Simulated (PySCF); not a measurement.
Job file and geometry (Å, from GFN2-xTB) of an NMR shielding run on `FC(F)=C(F)[C@@H]1C[C@H]2CC[C@H]21`, C8H9F3, GIAO PBE0/pcSseg-1 NMR shielding, non-relativistic, gas phase in PySCF 2.14.0, density-fitted response routines; density fitting, a coarse starting grid and PySCF grid level 2 are the driver's defaults:

```
{"job": {"kind": "nmr", "xc": "PBE0", "basis": "pcSseg-1"}, "charge": 0, "multiplicity": 1}
F      3.166998    -0.152110     1.698485
C      3.125831    -0.326571     0.379752
F      4.351864    -0.432561    -0.115038
C      1.990767    -0.383377    -0.306108
F      2.061596    -0.565564    -1.640210
C      0.624133    -0.251297     0.262499
C     -0.366687    -1.358023    -0.172275
C     -1.286056    -0.302488    -0.796706
C     -2.295606     0.328240     0.174972
C     -1.295788     1.457527     0.485727
C     -0.268882     0.799310    -0.441999
H      0.705946    -0.109855     1.340289
H      0.061408    -2.037665    -0.905781
H     -0.794687    -1.935432     0.643883
H     -1.629500    -0.489513    -1.809604
H     -3.211194     0.668982    -0.302738
H     -2.556286    -0.301778     1.022869
H     -1.623194     2.433606     0.134740
H     -0.988607     1.544944     1.526343
H      0.222797     1.424302    -1.182137
```

Question: What does the program print?

Answer: 
```
coarse grid: 17528 points
cycle   1  E = -608.7887855253  dE =  1.888e+00  |g| = 7.810e-01  |ddm| = 4.224e+00
cycle   2  E = -608.6550201079  dE =  1.338e-01  |g| = 1.185e+00  |ddm| = 1.389e+00
cycle   3  E = -608.9017961192  dE = -2.468e-01  |g| = 8.491e-02  |ddm| = 8.979e-01
cycle   4  E = -608.9026697887  dE = -8.737e-04  |g| = 5.364e-02  |ddm| = 1.111e-01
cycle   5  E = -608.9032169081  dE = -5.471e-04  |g| = 1.154e-02  |ddm| = 5.539e-02
cycle   6  E = -608.9032392022  dE = -2.229e-05  |g| = 4.903e-03  |ddm| = 1.298e-02
cycle   7  E = -608.9032445939  dE = -5.392e-06  |g| = 6.556e-04  |ddm| = 4.276e-03
final grid: 172824 points
cycle   8  E = -608.9901222506  dE = -7.472e-05  |g| = 1.081e-02  |ddm| = 4.914e-02
cycle   9  E = -608.9900981939  dE =  2.406e-05  |g| = 1.542e-02  |ddm| = 2.365e-02
cycle  10  E = -608.9901497345  dE = -5.154e-05  |g| = 1.304e-03  |ddm| = 1.402e-02
cycle  11  E = -608.9901500406  dE = -3.061e-07  |g| = 4.686e-04  |ddm| = 1.395e-03
cycle  12  E = -608.9901500866  dE = -4.603e-08  |g| = 1.387e-04  |ddm| = 4.975e-04
cycle  13  E = -608.9901500906  dE = -4.041e-09  |g| = 3.852e-05  |ddm| = 1.627e-04
cycle  14  E = -608.9901500909  dE = -2.633e-10  |g| = 1.091e-05  |ddm| = 4.018e-05
converged SCF energy = -608.9901500909

GIAO shielding tensors (ppm)
atom      isotropic    diamagn.    paramagn.     s11        s22        s33       span
  0 F      298.354     475.665    -177.312    253.244    304.232    337.585     84.341
  1 C       21.863     250.669    -228.806    -36.785     46.529     55.846     92.631
  2 F      281.354     467.403    -186.048    263.029    287.328    293.706     30.678
  3 C       47.131     248.937    -201.806      9.592     48.857     82.944     73.352
  4 F      371.643     474.519    -102.876    316.696    366.688    431.546    114.851
  5 C      146.373     248.210    -101.836    128.219    148.579    162.322     34.103
  6 C      154.453     248.139     -93.686    136.893    153.804    172.663     35.770
  7 C      155.952     251.073     -95.122    143.149    148.607    176.100     32.951
  8 C      158.704     251.440     -92.736    142.686    156.883    176.544     33.858
  9 C      158.996     247.721     -88.725    142.413    159.744    174.832     32.419
 10 C      147.543     246.030     -98.487    135.116    142.384    165.128     30.011
 11 H       28.655      32.452      -3.797     23.869     29.234     32.862      8.992
 12 H       28.905      30.670      -1.765     25.527     28.216     32.972      7.445
 13 H       29.535      30.473      -0.938     26.636     26.933     35.038      8.402
 14 H       29.210      32.136      -2.926     24.728     28.953     33.949      9.221
 15 H       29.115      29.784      -0.669     25.936     26.396     35.015      9.080
 16 H       29.667      30.122      -0.456     26.727     27.357     34.915      8.188
 17 H       29.057      29.870      -0.813     25.768     26.646     34.758      8.991
 18 H       29.696      30.102      -0.406     26.656     27.571     34.862      8.206
 19 H       28.960      32.122      -3.162     24.619     30.148     32.114      7.495
```

Size and cost of the density-fitted run: 232 basis functions, 50 s wall time on 1 thread of an Arm Neoverse V1, shared host.
